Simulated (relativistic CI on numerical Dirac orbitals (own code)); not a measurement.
Calculated at this level of theory: Dirac-Coulomb-Breit CI, KLI orbitals optimised for each configuration, a model potential for QED, unscaled Slater integrals (own radial code, finite nucleus).

Configuration list (outside the closed core [Ar] 3d10): 4s2 4p6, 4s2 4p5 4d, 4s2 4p5 4f, 4s 4p6 4d, 4s 4p6 4f, 4s2 4p5 5s, 4s2 4p5 5p, 4p6 4d 4f, 4s2 4p5 5d, 4s 4p6 5s, 4s2 4p5 5f, 4s2 4p5 5g, 4s 4p6 5p, 4s2 4p5 6s, 4p6 4f 5s, 4s 4p6 5d, 4s2 4p5 6p, 4s 4p6 5f, 4s2 4p5 6d, 4s 4p6 5g, 4s2 4p5 6f, 4p6 4d2, 4p5 4d3, 4p5 4d2 4f, 4p5 4d2 5s, 4p5 4d2 5p, 4p6 4f2, 4p5 4d 4f2, 4p5 4f3, 4p5 4f2 5s, 4p5 4f2 5p, 4p6 4d 5s, 4p5 4d 4f 5s, 4p5 4d 5s2, 4p5 4d 5s 5p. Double excitations out of closed p, d and f shells are left out; levels of such configurations are missing from the list, as are those of other unlisted configurations, and high levels can miss mixing partners. These lack a partner that the ground configuration has and come out too high: 4s2 4p5 5d, 4s2 4p5 5f, 4s2 4p5 5g, 4s2 4p5 6s, 4s2 4p5 6p.

At this charge energies of transitions that change n are usually good to better than 1 %, and those within a shell (Δn = 0) to a few per cent.

Outline of the computed level scheme of Mc LXXX. Lowest level of each configuration: 4s2 4p6 1S_0 at 0.00 eV; 4s2 4p5 4d 3P°_0 at 304.53 eV; 4s2 4p5 4f 3D_1 at 861.18 eV; 4s 4p6 4d 3D_1 at 1659.58 eV; 4s2 4p5 5s 3P°_2 at 2034.63 eV; 4s2 4p5 5p 3P_1 at 2147.87 eV; 4s 4p6 4f 3F°_2 at 2212.94 eV; 4s2 4p5 5d 3P°_0 at 2806.12 eV.

Some strong electric-dipole decays among the lowest 45 levels: 4s2 4p5 5s 1P°_1 → 4s2 4p6 1S_0 (6.5e+13 s⁻¹); 4s2 4p5 4d 3D°_1 → 4s2 4p6 1S_0 (6.5e+13 s⁻¹); 4s 4p6 4d 3D_2 → 4s2 4p5 4d 3F°_3 (5.0e+13 s⁻¹); 4s 4p6 4f 3F°_3 → 4s2 4p5 4f 3G_4 (4.7e+13 s⁻¹); 4s 4p6 4d 3D_3 → 4s2 4p5 4d 3F°_4 (4.5e+13 s⁻¹); 4s 4p6 4f 3F°_4 → 4s2 4p5 4f 3G_5 (4.5e+13 s⁻¹); 4s2 4p5 5p 3D_2 → 4s2 4p5 4d 3F°_3 (3.6e+13 s⁻¹); 4s 4p6 4d 3D_1 → 4s2 4p5 4d 3P°_1 (3.1e+13 s⁻¹).

LS names give the leading component of a level, which can be under half, so a name can repeat, a term be missing and a line seem to break the LS rules.

Cost: the calculation behind this took 5 s (wall time) on one thread of Intel Xeon 6975P-C (Granite Rapids). The host was shared with other jobs, which can slow a run.
